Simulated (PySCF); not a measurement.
These are PBE-D3(BJ)/def2-TZVP // PBE0-D3(BJ)/def2-SVP run with PySCF 2.14.0 values and carry that method's errors. Isolated molecules, 0 K electronic values unless said otherwise. One relaxed conformer stands for a flexible species; it need not be the lowest. Excitations are Tamm–Dancoff values on a coarser integration grid. The basis has no diffuse functions, so Rydberg states are missing or too high.

Reference species (SMILES): `Bc1cc2cccccc-2c1` (neutral, multiplicity 1).

```
Item               Value
---------------  -------
S1–T1 gap (TDA)  0.45 eV
HOMO–LUMO gap    1.61 eV
```

Changed species: `Bc1ccc2cccc-2cc1`.

What does the change do to the S1–T1 gap (TDA) and HOMO–LUMO gap?

the S1–T1 gap (TDA) increases by 0.06 eV, to 0.51 eV; the HOMO–LUMO gap decreases by 0.10 eV, to 1.51 eV.
